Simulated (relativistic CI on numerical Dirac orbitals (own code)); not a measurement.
**No⁹¹⁺: sensitivity of the levels to the model**

Base calculation: Dirac-Coulomb-Breit CI, separate exchange-only KLI orbitals for each configuration, a model potential for QED, unscaled Slater integrals.

Configuration list (outside the closed core [Ne]): 3s, 3p, 3d, 4s, 4p, 4d, 4f, 5s, 5p, 5d, 5f, 5g, 6s, 6p, 6d, 7s, 7p. Levels of other configurations are missing.

The lowest level and the first level of each name with at least 55 % of one term (blank where a level has no safe partner in the second run):

```csv
Level,Base (eV),Shift (eV)
3s ²S1/2,0.0,0.0
3p ²P°1/2,272.3,+14.7
3p ²P°3/2,2110.4,+14.8
3d ²D3/2,2388.1,+18.9
3d ²D5/2,2755.5,+18.2
4s ²S1/2,7339.8,+11.2
4p ²P°1/2,7450.1,+17.1
4p ²P°3/2,8201.0,+17.1
4d ²D3/2,8305.9,+18.8
4d ²D5/2,8464.7,+18.5
4f ²F°5/2,8514.4,+18.9
4f ²F°7/2,8584.7,+18.7
5s ²S1/2,10562.1,+15.0
5p ²P°1/2,10616.6,+18.0
5p ²P°3/2,10992.3,+17.9
5d ²D3/2,11043.4,+18.7
5d ²D5/2,11125.2,+18.6
5f ²F°5/2,11150.1,+18.8
5f ²F°7/2,11186.3,+18.7
5g ²G7/2,11189.6,+18.8
5g ²G9/2,11210.8,+18.7
6s ²S1/2,12250.8,+16.7
```

At this charge energies of transitions that change n are usually good to better than 1 %, and those within a shell (Δn = 0) to a few per cent.

**Question.** One thing was changed in a second run, which moved the levels as shown. Which?
A. QED terms removed
B. Breit term removed
C. configuration mixing switched off
D. non-relativistic limit

**Answer.** A. QED terms removed. QED shifts follow the density of s (and p1/2) electrons at the nucleus, so configurations move by their count of such electrons; where none moves, the smaller shifts of p3/2 electrons and of j = l + 1/2 against j = l − 1/2 set the pattern.

Of two timed runs behind this, the shorter needed 0.45 s of wall time and the longer 1.4 s, on one thread (processor not recorded).
